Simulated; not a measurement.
The protactinium ion Pa2+, 89 electrons, occupied as [Rn] 5f2 6d1. All-electron calculation, scalar-relativistic Kohn-Sham, PBE, spin-unpolarised, spherical densities, finite nucleus; Fermi nuclear charge, rms radius 5.6995 fm. Program: a radial shooting solver on a logarithmic mesh with Libxc functionals.

Normalised radial functions P(r) = r R(r), r in bohr:

r               5p       6d
0.00064     0.0025   0.0000
0.000751    0.0032   0.0000
0.0008743   0.0041   0.0000
0.001018    0.0052   0.0000
0.001194    0.0067   0.0000
0.001391    0.0085   0.0000
0.001619    0.0109   0.0000
0.001885    0.0138   0.0000
0.002211    0.0178   0.0001
0.002575    0.0227   0.0001
0.002997    0.0288   0.0001
0.003517    0.0369   0.0002
0.004095    0.0466   0.0003
0.004767    0.0587   0.0004
0.005594    0.0744   0.0007
0.006512    0.0928   0.0010
0.007581    0.1150   0.0015
0.008826    0.1414   0.0022
0.01036     0.1739   0.0033
0.01206     0.2092   0.0048
0.01404     0.2481   0.0069
0.01647     0.2911   0.0101
0.01918     0.3312   0.0144
0.02232     0.3663   0.0203
0.0262      0.3917   0.0287
0.0305      0.3970   0.0391
0.03551     0.3756   0.0521
0.04133     0.3192   0.0679
0.04851     0.2160   0.0869
0.05647     0.0759   0.1058
0.06574    -0.0962   0.1232
0.07714    -0.2891   0.1362
0.08981    -0.4486   0.1385
0.1046     -0.5421   0.1262
0.1227     -0.5239   0.0931
0.1428     -0.3701   0.0415
0.1663     -0.0922  -0.0258
0.1936      0.2565  -0.0985
0.2272      0.5969  -0.1634
0.2645      0.7795  -0.1948
0.3079      0.7358  -0.1812
0.3613      0.4198  -0.1121
0.4206     -0.0745  -0.0032
0.4896     -0.6279   0.1243
0.5746     -1.1094   0.2428
0.6689     -1.3516   0.3054
0.7787     -1.3453   0.2949
0.9066     -1.1379   0.2051
1.064      -0.8128   0.0402
1.239      -0.5088  -0.1537
1.442      -0.2745  -0.3491
1.692      -0.1208  -0.5213
1.97       -0.0463  -0.6288
2.293      -0.0146  -0.6701
2.691      -0.0034  -0.6444
3.133      -0.0007  -0.5677
3.647      -0.0001  -0.4592
4.246      0.0000  -0.3390
4.982      0.0000  -0.2201
5.8        0.0000  -0.1288
6.753      0.0000  -0.0653
7.924      0.0000  -0.0267
9.225      0.0000  -0.0094

5p: eigenvalue -209.79 eV, 3 radial nodes at r = 0.0605, 0.173, 0.412 bohr, <r> = 0.768 bohr, 90 % of the charge inside 1.09 bohr. 6d: eigenvalue -14.000 eV, 3 radial nodes at r = 0.157, 0.422, 1.10 bohr, <r> = 2.80 bohr, 90 % of the charge inside 4.19 bohr.

Time and hardware: the calculation behind this took 0.13 s of wall time on one thread (processor not recorded).
